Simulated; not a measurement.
Reactions of C2H8BNO, SMILES `COB(C)N`.

Calculated with an electronic-structure code (gas phase, PBE0-D4/def2-TZVP geometries, no zero-point term in ΔE). CCSD(T)/CBS is the MP2 limit (def2-TZVPP, def2-QZVPP) plus CCSD(T) − MP2 in def2-TZVPP, frozen cores. This one scheme is used for every species. DFT in def2-TZVPP. Elements past krypton have def2 core potentials. For Br, Mo outer-core shells are correlated without core-valence functions, which leaves a few kJ/mol of doubt a bond. Scalar relativity is left out up to krypton. Each species was taken in one conformer, which may not be the lowest.

```json
{"reaction": "`COB(C)N` → `CBOCN`", "CCSD(T)/CBS(def2) (kJ/mol)": "157"}
{"reaction": "`COB(C)N` + `[O]=[Mo]([F])([Cl])([Cl])[Cl]` → `CB(N)F` + `C[O][Mo](=[O])([Cl])([Cl])[Cl]`", "CCSD(T)/CBS(def2) (kJ/mol)": "?"}
{"reaction": "`COB(C)N` + NH₃ → `CB(N)N` + CH₃OH", "CCSD(T)/CBS(def2) (kJ/mol)": "31"}
{"reaction": "`COB(C)N` → `CBN` + `C=O`", "CCSD(T)/CBS(def2) (kJ/mol)": "220"}
{"reaction": "`COB(C)N` + H₂O → `COB(N)O` + CH₄", "CCSD(T)/CBS(def2) (kJ/mol)": "-114"}
{"reaction": "`COB(C)N` + H₂O → `COB(C)O` + NH₃", "CCSD(T)/CBS(def2) (kJ/mol)": "-25"}
{"reaction": "`COB(C)N` + `[CH3][Al]([SiH3])[CH2]O` → `COB(N)[SiH3]` + `[CH3][Al]([CH3])[CH2]O`", "CCSD(T)/CBS(def2) (kJ/mol)": "?"}
{"reaction": "`COB(C)N` + `B1N[SiH2]1` → `CBOC` + `N[SiH]1BN1`", "CCSD(T)/CBS(def2) (kJ/mol)": "?"}
{"reaction": "`COB(C)N` + HBr → `COB(C)Br` + NH₃", "CCSD(T)/CBS(def2) (kJ/mol)": "10"}
{"reaction": "`COB(C)N` + H₂S → `COB(N)S` + CH₄", "CCSD(T)/CBS(def2) (kJ/mol)": "-57"}
```

(1) Fill in the missing values. (Estimate.)

Largest T1 diagnostic: 0.025, for `C[O][Mo](=[O])([Cl])([Cl])[Cl]`.

Results:

(1) The program gave: `COB(C)N` + `[O]=[Mo]([F])([Cl])([Cl])[Cl]` → `CB(N)F` + `C[O][Mo](=[O])([Cl])([Cl])[Cl]`: -55.2 kJ/mol; `COB(C)N` + `[CH3][Al]([SiH3])[CH2]O` → `COB(N)[SiH3]` + `[CH3][Al]([CH3])[CH2]O`: +33.4 kJ/mol; `COB(C)N` + `B1N[SiH2]1` → `CBOC` + `N[SiH]1BN1`: +39.3 kJ/mol.

Wall-clock times of runs on species here (2 to 14 atoms): PBE0-D4/def2-TZVPP single point (24 runs), 0.2 to 5.5 s each on 2 to 4 threads, plus one NVIDIA H100 GPU for one of the runs; PBE0-D4/def2-TZVP vibrational analysis (21 runs), 0.8 s to 5.1 min each on 2 to 4 threads, plus one NVIDIA H100 GPU for one of the runs. They ran on various AMD EPYC, Arm Neoverse and Intel Xeon processors (where recorded). Some hosts and some GPUs were shared, so the times are rough. The program was a development build.
